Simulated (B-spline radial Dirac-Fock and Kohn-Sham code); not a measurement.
**Elastic and transport cross sections of plutonium for electrons**

Calculated with a radial atomic solver, using relativistic (Dirac) partial waves in the static field of the Dirac-Fock atom with Furness-McCarthy exchange, without polarisation or absorption potentials. σ_tr1 and σ_tr2 weight the cross section with 1 − P₁ and 1 − P₂ of cos θ; "backward" is the share scattered beyond 90°.

| energy (eV) | σ (a₀²) | σ_tr1 (a₀²) | σ_tr2 (a₀²) | σ/σ_tr1 | backward (%) |
| --- | --- | --- | --- | --- | --- |
| 990 | 14.2 | 2.81 | 2.99 | 5.06 | 8.3 |
| 1000 | 14.1 | 2.79 | 2.96 | 5.07 | 8.2 |
| 1040 | 13.9 | 2.70 | 2.84 | 5.13 | 8.1 |
| 1270 | 12.6 | 2.30 | 2.30 | 5.49 | 7.5 |
| 1310 | 12.4 | 2.24 | 2.23 | 5.55 | 7.4 |
| 1500 | 11.6 | 1.98 | 1.94 | 5.88 | 7.1 |
| 1810 | 10.6 | 1.65 | 1.61 | 6.45 | 6.6 |
| 1920 | ? | ? | ? | ? | ? |
| 1940 | 10.3 | 1.54 | 1.50 | 6.69 | 6.4 |
| 2000 | 10.1 | 1.49 | 1.46 | 6.80 | 6.3 |
| 2100 | 9.88 | 1.41 | 1.39 | 6.99 | 6.1 |
| 2430 | 9.20 | 1.21 | 1.21 | 7.62 | 5.6 |
| 2500 | 9.07 | 1.17 | 1.18 | 7.75 | 5.5 |
| 2560 | 8.96 | 1.14 | 1.16 | 7.87 | 5.4 |

Problem. Fill in the row for 1.92 keV.

Solution. σ = 10.3 a₀², σ_tr1 = 1.55 a₀², σ_tr2 = 1.52 a₀², σ/σ_tr1 = 6.65, backward 6.4 %. The ratio σ/σ_tr1 is roughly the number of elastic collisions that randomise the direction.
